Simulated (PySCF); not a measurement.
Predicted microwave data (PBE0-D3(BJ)/def2-SVP geometry optimisation, gas phase in PySCF 2.14.0) for one isomer of C8H10Si:

| Quantity | Value |
| --- | --- |
| Rotational constants | A = 2406, B = 1019, C = 816.4 MHz |
| Dipole components | \|μa\| = 0.92 D, \|μb\| = 0.15 D, \|μc\| = 0.07 D |
| Inertial defect | -86.99 u·Å² |
| κ | -0.74 |

Problem. Which candidate fits, each taken in the one conformer that was computed?
A. `[CH2:1]=[CH:2][C:3]1=[CH:4][SiH2:5][CH:6]=[C:7]1[CH:8]=[CH2:9]` with C1–C2–C3–C4 148°, C6–C7–C8–C9 148°
B. `[SiH3:1][C:2]1=[CH:3]/[CH:4]=[CH:5]\[CH:6]=[CH:7]/[CH:8]=[CH:9]\1` with C2–C3–C4–C5 -57°, C4–C5–C6–C7 55°, C6–C7–C8–C9 -55°, Si1–C2–C9–C8 -122°
C. `C[Si@@H]1C=C(C=C1)C#CC`

Solution. B. It is [SiH3]C1=C/C=C\C=C/C=C\1, an asymmetric top, point group C1. The candidates at the same level (rigid rotor, commonest isotopes):

```csv
SMILES,A (MHz),B (MHz),C (MHz),μa (D),μb (D),μc (D),Δ (u·Å²),point group,rotor
[SiH3]C1=C/C=C\C=C/C=C\1,2406,1019,816.4,0.92,0.15,0.07,-86.99,C1,asymmetric top
CC#CC1=C[Si@@H](C)C=C1,4097,599.4,553.0,0.76,0.19,0.67,-52.57,C1,near-prolate asymmetric top
C=CC1=C[SiH2]C=C1C=C,2275,1112,799.3,0.80,0.00,0.00,-44.19,C2,asymmetric top
```

`CC#CC1=C[Si@@H](C)C=C1` has A 70 % too high; `C=CC1=C[SiH2]C=C1C=C` has B 9 % too high. No structure here is proved a minimum.

Cost: 3 timed runs behind this (PBE0-D3(BJ)/def2-SVP geometry optimisation; inputs of 19 atoms) took 3 to 5.2 min of wall time each, on one thread of various Arm Neoverse and Intel Xeon processors. The hosts were shared with other jobs.
